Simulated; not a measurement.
All-electron atom: Te3+ in [Kr] 4d10 5s2 5p1 (the NIST ground configuration).

All-electron calculation, Dirac Kohn-Sham, PBE, spin-unpolarised, spherical densities, point nucleus; open shells fill j = l - 1/2 first. Program: a radial shooting solver on a logarithmic mesh with Libxc functionals.

Energy parts (eV):
part                       energy
total                 -184896.621
kinetic                195553.547
electron-nucleus      -447674.393
Hartree                 71990.804
exchange-correlation    -4766.579

Orbitals (lengths in bohr, moments of r in powers of bohr; <r^-3> diverges for s and p1/2):
orbital  occ.  eigenvalue (eV)  <r^-3>      <r^4>  small-component weight
1s1/2       2        -31638.16       -  2.871e-06                3.66e-02
2s1/2       2        -4876.356       -  0.0004915                7.80e-03
2p1/2       2        -4570.594       -  0.0003149                7.83e-03
2p3/2       4        -4296.092    4906  0.0003752                7.45e-03
3s1/2       2        -995.2064       -    0.02141                2.29e-03
3p1/2       2        -869.5231       -    0.02054                2.24e-03
3p3/2       4        -818.3571   933.8    0.02353                2.13e-03
3d3/2       4        -596.7451   148.5    0.01946                2.01e-03
3d5/2       6        -586.0462   137.8    0.02031                1.98e-03
4s1/2       2        -194.9299       -     0.6441                6.43e-04
4p1/2       2        -151.7240       -     0.8181                5.82e-04
4p3/2       4        -141.9975   177.7     0.9411                5.49e-04
4d3/2       4         -72.9999   21.04      1.988                4.09e-04
4d5/2       6         -71.5188   19.33      2.088                4.00e-04
5s1/2       2         -42.5573       -      25.04                1.22e-04
5p1/2       1         -32.3407       -      42.84                9.49e-05
5p3/2       0         -31.1220   22.36      48.38                8.98e-05
6s1/2       0         -16.5841       -      468.1                3.78e-05
4f5/2       0         -11.7038  0.3028      272.2                4.66e-05
4f7/2       0         -11.6884  0.2961      274.5                4.60e-05

The highest occupied level is 5p1/2 at -32.341 eV. Summed over all electrons, <r^2> = 32.59 bohr^2, which gives a Langevin (diamagnetic) susceptibility term of -25.8 x 10^-6 cm^3/mol. For comparison, the ionisation energy in NIST's Atomic Spectra Database is 37.416 eV (measured). In exact Kohn-Sham theory the highest level is minus the ionisation energy, but local and semilocal functionals leave it too shallow, through self-interaction and a potential that decays too fast; potentials with the right tail come closer.

Beside tabulated values, note that spin-unpolarised runs miss the spin-polarisation part of the exchange energy of open shells.

Run time: the calculation behind this took 0.14 s on one thread of Arm Neoverse V2. The host was shared with other jobs, which can slow a run.
